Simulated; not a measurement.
Species: Rn I. Configuration: [Rn]. Method: scalar-relativistic Kohn-Sham, LDA (Slater exchange, VWN5 correlation), spin-polarised, spherical densities, point nucleus; hard spherical wall at 2 bohr; computed with a radial shooting solver on a logarithmic mesh with Libxc functionals. Some entries of the table are withheld. Estimate them.

orbital,occ.,eigenvalue (hartree),<r^2> (bohr^2),r(max) (bohr)
1s,2,-3619.106,0.0003151,0.009123
2s,2,-656.3355,0.004753,0.05343
2p,6,-555.9961,0.004122,0.04492
3s,2,-158.5524,0.03051,0.1508
3p,6,-130.2015,0.03201,0.1520
3d,10,-103.0459,(1),0.1239
4s,2,-35.45179,0.1441,0.3377
4p,6,(2),0.1665,0.3582
4d,10,-16.02807,0.1852,0.3629
4f,14,-4.94521,0.2022,0.3216
5s,2,-4.79070,0.6897,0.7276
5p,6,-2.19491,0.8839,0.8167
5d,10,0.72519,(3),0.9669
6s,2,2.51399,1.738,1.404
5f,0,3.66071,1.517,1.228
6p,6,3.98788,1.753,1.473
6d,0,6.21531,1.676,1.542
7s,0,10.78797,1.678,1.671

Answer. 
(1) 3d <r^2> (bohr^2): 0.02655
(2) 4p eigenvalue (hartree): -26.19014
(3) 5d <r^2> (bohr^2): 1.177

Cost: the calculation behind this took 0.39 s of wall time on one thread (processor not recorded).
